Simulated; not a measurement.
def2 core potentials replace the inner electrons of In.

# As15In15H36 rod of 6 cages (charge 0, multiplicity 1)

Calculation: PBE-D3(BJ)/def2-SVP.

```yaml
HOMO: -4.92 eV
dipole_moment: 31.58 D
LUMO: -3.41 eV
HOMO–LUMO gap: 1.52 eV
vertical ionisation energy (Delta-SCF): 6.28 eV
vertical electron affinity (Delta-SCF): 2.13 eV
total_energy: -36403.3303 Ha
```

```xyz
66

In    -0.8711     2.2917    -1.0397
As    -2.3303     0.7064     0.5378
As     0.7800     0.7800    -2.3915
As     0.8103     3.8283     0.6056
In    -4.0654    -0.9258    -0.9350
In    -0.8553    -0.8553    -3.9752
In    -0.8323    -0.8323     2.0159
In     2.2917    -0.8711    -1.0397
In     2.2416     2.2416    -4.0853
In     2.3709     2.3709     2.1181
In     2.3046     5.4683    -0.8663
As    -2.3442    -2.3442    -2.3072
As     0.7064    -2.3303     0.5378
As     0.7850     0.7850     3.5695
As     3.8283     0.8103     0.6056
As     3.7821     3.7821    -2.2550
In    -0.9258    -4.0654    -0.9350
In     5.4683     2.3046    -0.8663
As    -5.4255    -2.5012     0.7306
As    -2.3244    -2.3244     3.6193
As     3.9064     3.9064     3.7670
As     3.9588     6.7643     0.9832
In    -3.9249    -3.9249    -3.9219
In    -4.1071    -4.1071     2.3460
In     5.6753     5.6753     2.7282
As    -2.5012    -5.4255     0.7306
As     6.7643     3.9588     0.9832
In    -7.2530    -4.0393    -0.6924
As    -5.3106    -5.3106    -2.0478
In    -4.0393    -7.2530    -0.6924
H     -1.7742     3.5590    -1.8248
H     -3.0140     1.6183     1.5663
H      0.0887     4.7324     1.6141
H     -5.0710     0.2625    -1.7222
H      0.3393    -1.8804    -4.7263
H     -1.8804     0.3393    -4.7263
H      3.5590    -1.7742    -1.8248
H      3.5146     1.2883    -4.7918
H      1.2883     3.5146    -4.7918
H      1.5224     6.8176    -1.6337
H      1.6183    -3.0140     1.5663
H      0.0444     1.6637     4.5769
H      1.6637     0.0444     4.5769
H      4.7324     0.0887     1.6141
H      4.7307     4.7307    -2.9992
H      0.2625    -5.0710    -1.7222
H      6.8176     1.5224    -1.6337
H     -6.1686    -1.5534     1.6784
H     -2.9365    -1.3270     4.6069
H     -1.3270    -2.9365     4.6069
H      3.0190     4.6314     4.7769
H      4.6314     3.0190     4.7769
H      3.1752     7.8021     1.7883
H      4.8339     7.7808     0.2474
H     -2.8052    -5.0155    -4.6997
H     -5.0155    -2.8052    -4.6997
H     -4.8715    -4.8715     3.7106
H      6.6133     6.6133     3.8421
H     -1.5534    -6.1686     1.6784
H      7.8021     3.1752     1.7883
H      7.7808     4.8339     0.2474
H     -8.0852    -2.8764    -1.6915
H     -7.9681    -5.0712     0.5218
H     -6.1849    -6.1849    -2.9567
H     -2.8764    -8.0852    -1.6915
H     -5.0712    -7.9681     0.5218
```
